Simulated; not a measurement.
Dispersion coefficients C6 (hartree bohr^6) between ground-configuration atoms and ions, from the Casimir-Polder integral (3/pi) of alpha_A(iw) alpha_B(iw). Calculated with a radial shooting solver on a logarithmic mesh with Libxc functionals: scalar-relativistic Kohn-Sham, LB94 model potential, spin-unpolarised, spherical densities, finite nucleus; Fermi nuclear charge, rms radius of each element as measured or else 0.836 A^(1/3) + 0.57 fm. Response by self-consistent Sternheimer equations with the Hartree and adiabatic LDA kernel, the relativistic mass of each level held fixed and spin-orbit coupling left out. For heavy and open-shell atoms this level of theory can miss by tens of per cent.

\begin{tabular}{lrrrrrrr}
C6 & Rf & Rf+ & Rf2+ & Rf3+ & Rf4+ & Rf5+ & Rf6+ \\ \hline
Rf & 822.9 &  &  &  &  &  &  \\
Rf+ & 539.6 & 363.1 &  &  &  &  &  \\
Rf2+ & 390.5 & 267.0 & 198.4 &  &  &  &  \\
Rf3+ & 235.3 & 164.8 & 124.7 & 80.85 &  &  &  \\
Rf4+ & 112.8 & 83.24 & 65.37 & 45.28 & 28.55 &  &  \\
Rf5+ & 96.91 & 71.91 & 56.71 & 39.58 & 25.30 & 22.46 &  \\
Rf6+ & 84.68 & 63.09 & 49.91 & 35.06 & 22.64 & 20.13 & 18.07 \\
\end{tabular}

Static polarisabilities (bohr^3): Rf ([Rn] 5f14 6d2 7s2) 68.84, Rf+ ([Rn] 5f14 6d1 7s2) 36.46, Rf2+ ([Rn] 5f14 7s2) 23.86, Rf3+ ([Rn] 5f14 7s1) 12.71, Rf4+ ([Rn] 5f14) 4.463, Rf5+ ([Rn] 5f13) 3.732, Rf6+ ([Rn] 5f12) 3.196. The combination rule 2 Ca Cb / ((alpha_b/alpha_a) Ca + (alpha_a/alpha_b) Cb) gives 532.9 for Rf+-Rf, against 539.6 from the integral.

Cost: 7 timed runs behind this needed 1 to 1.4 s of wall time each (median 1.1 s), on one thread (processor not recorded).
